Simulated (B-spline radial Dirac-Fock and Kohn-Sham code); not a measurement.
Auger decay of the 4d3/2 hole in Mt⁷⁺

System: meitnerium as Mt⁷⁺, configuration 1s2 2s2 2p6 3s2 3p6 3d10 4s2 4p6 4d10 4f14 5s2 5p6 5d10 5f14 6s2 6p6 6d2 (predicted ground configuration).

Level of theory: one-electron (LDA, Dirac) transition rates at Dirac-Fock energies; an atomic code on a B-spline grid. Kinetic energies are configuration averages from the vacuum level; the two-hole energies are estimated from single-hole states.

```
transition  kinetic energy (eV)  width (meV)  share (%)
   N4-N6O3                40.99          936       15.0
   N4-N7O3                70.83         64.6        1.0
   N4-O1O2                82.86         24.0        0.4
   N4-N6O4                197.6          960       15.3
   N4-N6O5                223.4          984       15.7
   N4-N7O4                226.9          989       15.8
   N4-N7O5                253.3         38.5        0.6
   N4-N6P1                351.2          223        3.6
   N4-N6P2                391.7          198        3.2
   N4-N6O6                410.0          144        2.3
   N4-O1O4                410.3         91.0        1.5
   N4-N6O7                414.6          150        2.4
   N4-N6P3                431.5          168        2.7
   N4-N6P4                478.5         23.2        0.4
   N4-N6P5                481.9         27.4        0.4
   N4-O2O4                518.4         72.6        1.2
   N4-O1O6                620.8         39.2        0.6
   N4-O1O7                626.0         34.6        0.6
   N4-O3O4                689.8          138        2.2
   N4-O4O4                845.3         98.0        1.6
   N4-O4O5                870.6          188        3.0
   N4-O4O6               1057.4          134        2.1
   N4-O4O7               1060.4          185        3.0
   N4-O4P3               1075.8         26.4        0.4
```

Coster-Kronig rates are the weakest part of this model and often come out 1.5 to 2.5 times too large. The listed channels hold 95 % of the non-radiative rate. Summed by principal shells, of 6.25 eV in all: NNO 68.7 %, NOO 18.2 %, NNP 11.2 %, NOP 1.9 %.

Values without a named source are computed, but for edge energies of neutral atoms, which are taken from tables.
